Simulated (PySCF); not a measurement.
Electrostatic solvation of a mixed set.

All values: PBE0/pcSseg-1 (PySCF, non-relativistic), each on one gas-phase PBE0-D3(BJ)/def2-SVP geometry that isn't relaxed in the solvent. The solvent is an IEF-PCM continuum (Bondi radii, 1.10 Å for H, scaled by 1.2). Specific hydrogen bonds and non-electrostatic terms are outside this model.

Question: Order them by E(solvent) − E(gas) in acetone (ε = 20.49), most negative first (kcal/mol).
A. `[SiH3:1][N:2]([SiH3:3])[C@@:4]12[C@@H:5]3[C@H:6]4[C@@H:7]3[C@@H:8]1[C@@H:9]24` with Si1–N2–C4–C5 88°
B. `[N:1]#[C:2]/[CH:3]=[CH:4]/[CH2:5][SiH2:6]/[CH:7]=[CH:8]/[SiH3:9]` with C3–C4–C5–Si6 -95°, C4–C5–Si6–C7 66°, C5–Si6–C7–C8 -85°
C. `[N:1]#[C:2]/[CH:3]=[CH:4]\[CH2:5][SiH2:6]/[CH:7]=[CH:8]/[SiH3:9]` with C3–C4–C5–Si6 -101°, C4–C5–Si6–C7 59°, C5–Si6–C7–C8 52°
D. `[CH3:1][C:2]#[C:3][C:4]#[C:5][CH2:6][N:7]([SiH3:8])[SiH3:9]` with C5–C6–N7–Si8 -85°
E. `[NH2:1][Si@@H:2]([SiH3:3])[c:4]1[cH:5][cH:6][cH:7][cH:8][cH:9]1` with H–N1–Si2–Si3 43° and -177°, N1–Si2–C4–C5 -31°
F. `[SiH3:1][NH:2][SiH2:3][c:4]1[cH:5][cH:6][cH:7][cH:8][cH:9]1` with Si1–N2–Si3–C4 -134°, N2–Si3–C4–C5 -151°
G. `[N:1]#[C:2][Si@@H:3](/[CH:4]=[CH:5]/[SiH3:6])[CH:7]1[CH2:8][CH2:9]1` with C2–Si3–C4–C5 2°, C2–Si3–C7–C8 151°

Answer: B (-7.3), C (-6.2), G (-5.4), E (-4.7), D (-4.1), F (-3.6), A (-1.5).

```json
{"SMILES": "N#C/C=C/C[SiH2]/C=C/[SiH3]", "charge": "0", "ΔE (kcal/mol)": "-7.3", "polarisation term (kcal/mol)": "-9.0", "HOMO shift (eV)": "+0.15", "dipole gas (D)": "4.74", "dipole solvent (D)": "6.42", "atoms": "20"}
{"SMILES": "N#C/C=C\\C[SiH2]/C=C/[SiH3]", "charge": "0", "ΔE (kcal/mol)": "-6.2", "polarisation term (kcal/mol)": "-7.6", "HOMO shift (eV)": "+0.14", "dipole gas (D)": "3.81", "dipole solvent (D)": "5.37", "atoms": "20"}
{"SMILES": "N#C[Si@@H](/C=C/[SiH3])C1CC1", "charge": "0", "ΔE (kcal/mol)": "-5.4", "polarisation term (kcal/mol)": "-6.4", "HOMO shift (eV)": "+0.23", "dipole gas (D)": "3.99", "dipole solvent (D)": "5.13", "atoms": "20"}
{"SMILES": "N[Si@@H]([SiH3])c1ccccc1", "charge": "0", "ΔE (kcal/mol)": "-4.7", "polarisation term (kcal/mol)": "-5.1", "HOMO shift (eV)": "0.00", "dipole gas (D)": "1.40", "dipole solvent (D)": "1.70", "atoms": "20"}
{"SMILES": "CC#CC#CCN([SiH3])[SiH3]", "charge": "0", "ΔE (kcal/mol)": "-4.1", "polarisation term (kcal/mol)": "-4.9", "HOMO shift (eV)": "-0.15", "dipole gas (D)": "1.17", "dipole solvent (D)": "1.31", "atoms": "20"}
{"SMILES": "[SiH3]N[SiH2]c1ccccc1", "charge": "0", "ΔE (kcal/mol)": "-3.6", "polarisation term (kcal/mol)": "-3.9", "HOMO shift (eV)": "+0.05", "dipole gas (D)": "1.31", "dipole solvent (D)": "1.65", "atoms": "20"}
{"SMILES": "[SiH3]N([SiH3])[C@@]12[C@@H]3[C@H]4[C@@H]3[C@@H]1[C@H]42", "charge": "0", "ΔE (kcal/mol)": "-1.5", "polarisation term (kcal/mol)": "-1.6", "HOMO shift (eV)": "+0.09", "dipole gas (D)": "0.68", "dipole solvent (D)": "0.73", "atoms": "20"}
```

Over the 7 neutral species the correlation coefficient of ΔE with the squared gas-phase dipole is -0.86. The polarisation term is half the interaction of the solute with the induced surface charges.

Time and hardware: 14 timed runs behind this (PBE0/pcSseg-1 NMR shielding; inputs of 20 atoms) needed 25 to 60 s of wall time each (median 48 s), on one thread of AMD EPYC 9B45 or Arm Neoverse V1. The hosts were shared with other jobs, which can slow a run.
